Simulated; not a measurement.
All-electron atom: Sg I in [Hg] 5f14 6p5.75 6d4.25 7s2 (fractional occupations, a model configuration).

All-electron calculation, Dirac Kohn-Sham, LDA (Slater exchange, Perdew-Wang correlation), spin-unpolarised, spherical densities, finite nucleus; open shells fill j = l - 1/2 first; Fermi nuclear charge, rms radius 5.97 fm (estimated from 0.836 A^(1/3) + 0.57 fm). Program: a radial shooting solver on a logarithmic mesh with Libxc functionals.

Energy parts (hartree):
part                        energy
total                  -40725.8902
kinetic                 54905.6627
electron-nucleus      -109831.1521
Hartree                 14808.7654
exchange-correlation     -609.1662

Orbitals (lengths in bohr, moments of r in powers of bohr; <r^-3> diverges for s and p1/2; r(90%) holds 90 % of the orbital's charge):
orbital  occ.  eigenvalue (hartree)  r(90%)       <r^4>  <r^-3>
1s1/2       2             -6063.603  0.0206   8.846e-08       -
2s1/2       2             -1199.848  0.0718  0.00001103       -
2p1/2       2             -1165.989  0.0611   5.931e-06       -
2p3/2       4             -873.3842  0.0775  0.00001510   59860
3s1/2       2             -316.1127   0.175   0.0003939       -
3p1/2       2             -299.8506   0.167   0.0003222       -
3p3/2       4             -230.0102   0.197   0.0006326   15830
3d3/2       4             -204.3801   0.175   0.0003854    2859
3d5/2       6             -191.6368   0.183   0.0004607    1995
4s1/2       2             -87.11904   0.363    0.007515       -
4p1/2       2             -79.33301   0.361    0.007336       -
4p3/2       4             -59.87791   0.418     0.01322    4509
4d3/2       4             -47.63978   0.417     0.01281   788.3
4d5/2       6             -44.32272   0.432     0.01486   531.6
4f5/2       6             -28.19488   0.419     0.01286   141.7
4f7/2       8             -27.24273   0.426     0.01378   129.7
5s1/2       2             -21.11347   0.713      0.1148       -
5p1/2       2             -17.75121   0.735      0.1285       -
5p3/2       4             -12.41546   0.854      0.2346    1227
5d3/2       4              -7.50122   0.936      0.3351   188.7
5d5/2       6              -6.72631   0.976      0.3961   124.3
6s1/2       2              -3.29345    1.54       2.459       -
6p1/2       2              -2.20283    1.70       3.638       -
6p3/2    3.75              -1.27895    2.09       8.439   195.0
5f5/2       6              -1.13609    1.32       1.398   21.21
5f7/2       8              -0.99976    1.36       1.598   18.87
7s1/2       2              -0.25089    4.44       168.5       -
6d3/2       4              -0.16416    3.55       74.31   13.23
6d5/2    0.25              -0.11393    4.00       120.9   7.546

The highest occupied level is 6d5/2 at -3.100 eV. The density falls to 0.001 e/bohr^3 at r = 4.78 bohr. The electron density at the nucleus is 2.043e+07 e/bohr^3. Summed over all electrons, <r^2> = 84.91 bohr^2, which gives a Langevin (diamagnetic) susceptibility term of -67.2 x 10^-6 cm^3/mol.

Cost: the calculation behind this took 0.34 s (wall time) on one thread (processor not recorded).
